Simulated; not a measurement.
Species: Os XV. Configuration: [Kr] 4d10 4f14 5s1 5p1 (not the ground configuration).

Calculated with a radial shooting solver on a logarithmic mesh with Libxc functionals: scalar-relativistic Kohn-Sham, BLYP, spin-polarised, spherical densities, finite nucleus; open shells are filled with parallel spins first (spin-orbit coupling, left out, can overturn this in heavy ions); Fermi nuclear charge, rms radius 5.4126 fm.

Energy parts (eV):
part                       energy
total                  -467643.36
kinetic                 518266.01
electron-nucleus      -1141617.64
Hartree                 164678.52
exchange-correlation     -8970.26

Orbitals (lengths in bohr, moments of r in powers of bohr):
| orbital | occ. | eigenvalue (eV) | <1/r> | <r^4> |
|---|---|---|---|---|
| 1s up | 1 | -74136.35 | 90.42 | 5.123e-07 |
| 1s down | 1 | -74135.98 | 90.42 | 5.123e-07 |
| 2s up | 1 | -13141.25 | 21.17 | 0.00007621 |
| 2s down | 1 | -13141.04 | 21.17 | 0.00007621 |
| 2p up | 3 | -11482.88 | 19.06 | 0.00006055 |
| 2p down | 3 | -11482.62 | 19.06 | 0.00006056 |
| 3s up | 1 | -3265.434 | 7.849 | 0.002779 |
| 3s down | 1 | -3265.213 | 7.849 | 0.002779 |
| 3p up | 3 | -2778.172 | 7.216 | 0.003011 |
| 3p down | 3 | -2777.934 | 7.216 | 0.003011 |
| 3d up | 5 | -2233.284 | 6.809 | 0.002318 |
| 3d down | 5 | -2233.047 | 6.809 | 0.002318 |
| 4s up | 1 | -900.4432 | 3.351 | 0.06358 |
| 4s down | 1 | -899.9845 | 3.351 | 0.06342 |
| 4p up | 3 | -740.2557 | 3.041 | 0.08410 |
| 4p down | 3 | -739.7315 | 3.042 | 0.08370 |
| 4d up | 5 | -540.9716 | 2.722 | 0.1168 |
| 4d down | 5 | -540.2894 | 2.726 | 0.1156 |
| 4f up | 7 | -317.9196 | 2.312 | 0.2134 |
| 4f down | 7 | -316.9049 | 2.321 | 0.2078 |
| 5s up | 1 | -340.5090 | 1.475 | 1.224 |
| 5s down | 0 | -336.9745 | 1.478 | 1.230 |
| 5p up | 1 | -291.4475 | 1.329 | 1.763 |
| 5p down | 0 | -287.9053 | 1.327 | 1.794 |

The highest occupied level is 5p up at -291.45 eV. The configuration is held as typed, so some empty levels lie below it. Spin moment in Bohr magnetons: 2. The electron density at the nucleus is 1.789e+06 e/bohr^3 (large components only).

The calculation behind this took 0.33 s of wall time on one thread (processor not recorded).
